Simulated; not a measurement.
`[BH2][AlH][CH2][SiH3]` + CH₃OH → `[BH2][AlH][O]C` + `C[SiH3]` at 500 K and 1 bar (ligand exchange at the Al–C bond).

Calculated with an electronic-structure code (gas phase, PBE0-D4/def2-TZVP geometries, no zero-point term in ΔE). CCSD(T)/CBS adds triple-zeta CCSD(T) − MP2 to the extrapolated MP2 energy (def2 sets, frozen cores). This one scheme is used for every species. One conformer a species, not always the lowest.

```json
{"species": "`[BH2][AlH][CH2][SiH3]`", "CCSD(T)/CBS energy (Eh)": "-598.70247", "H − E (kJ/mol)": "257.1", "S (J/(mol·K))": "453.8"}
{"species": "CH₃OH", "CCSD(T)/CBS energy (Eh)": "-115.61712", "H − E (kJ/mol)": "157.0", "S (J/(mol·K))": "265.4"}
{"species": "`[BH2][AlH][O]C`", "CCSD(T)/CBS energy (Eh)": "-383.62766", "H − E (kJ/mol)": "224.2", "S (J/(mol·K))": "405.9"}
{"species": "`C[SiH3]`", "CCSD(T)/CBS energy (Eh)": "-330.73916", "H − E (kJ/mol)": "189.7", "S (J/(mol·K))": "296.8"}
```

H − E and S are ideal-gas, rigid-rotor, harmonic terms from PBE0-D4/def2-TZVP, for one conformer and one mirror image of each species. 1 Eh = 2625.50 kJ/mol, R = 8.31446 J/(mol·K).

By hand: ΔE, ΔH, ΔS and ΔG.

ΔE = (-383.62766) + (-330.73916) − (-598.70247) − (-115.61712) = -0.04723 Eh = -124.0 kJ/mol. Δ(H − E) = 224.2 + 189.7 − 257.1 − 157.0 = -0.2, so ΔH = -124.2 kJ/mol. ΔS = 405.9 + 296.8 − 453.8 − 265.4 = -16.5 J/(mol·K). ΔG = -124.2 − 500 × (-16.5)/1000 = -116.0 kJ/mol.

By hand: the equilibrium constant, and the temperature at which ΔG would vanish if ΔH and ΔS stayed fixed.

log₁₀ K = −ΔG/(RT ln 10) = 12.1. ΔG = 0 at ΔH/ΔS = 7527 K, far beyond where these terms or the molecules hold.

ΔH outweighs TΔS. A doubt of 5 kJ/mol in ΔE shifts log₁₀ K by 0.5 here. Other conformers and mirror images would add mixing entropy, several J/(mol·K) or more a flexible species. Modes under 60 cm⁻¹, often nearly free rotors, make the harmonic entropy too high. These are equilibria of isolated gas molecules and say nothing of rates. Largest T1 diagnostic: 0.012 (customary marks: 0.02 for closed shells, 0.045 for open ones).

Wall-clock times of runs on species here (6 to 12 atoms): PBE0-D4/def2-TZVP relaxation (4 runs), 2.9 to 34 s each; PBE0-D4/def2-TZVP vibrational analysis (4 runs), 18 s to 3.5 min each. They ran on 2 to 4 threads of Arm Neoverse V1 or Arm Neoverse V2 (where recorded). Some hosts were shared with other jobs. The program was a development build.
